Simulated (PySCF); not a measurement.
C3H3N, SMILES C=CC#N. Atoms are numbered in the order given.

```xyz
7

C     -0.3584    -1.6119     0.0000
C      0.5044    -0.5856     0.0000
C      0.0919     0.7861     0.0000
N     -0.2255     1.9030     0.0000
H     -1.4394    -1.4519     0.0000
H      0.0045    -2.6422     0.0000
H      1.5857    -0.7581     0.0000
```
Charge 0, spin multiplicity 1.

The structure is a stationary point at B3LYP-D3(BJ)/def2-SVP.

Method: PySCF with PBE/def2-TZVPD.

Mulliken values depend strongly on the basis, most of all with diffuse functions as here. ESP charges are fitted to the potential on shells at 1.4 to 2.0 van der Waals radii. Atomic charges (e):

| atom | ESP fit | meta-Löwdin | IAO | Mulliken |
|---|---|---|---|---|
| C1 | -0.32 | -0.20 | -0.26 | -0.58 |
| C2 | -0.21 | -0.14 | -0.18 | 0.07 |
| C3 | 0.42 | 0.10 | 0.14 | -0.04 |
| N4 | -0.45 | -0.21 | -0.23 | -0.13 |
| H5 | 0.20 | 0.14 | 0.17 | 0.24 |
| H6 | 0.18 | 0.14 | 0.17 | 0.19 |
| H7 | 0.18 | 0.15 | 0.19 | 0.24 |
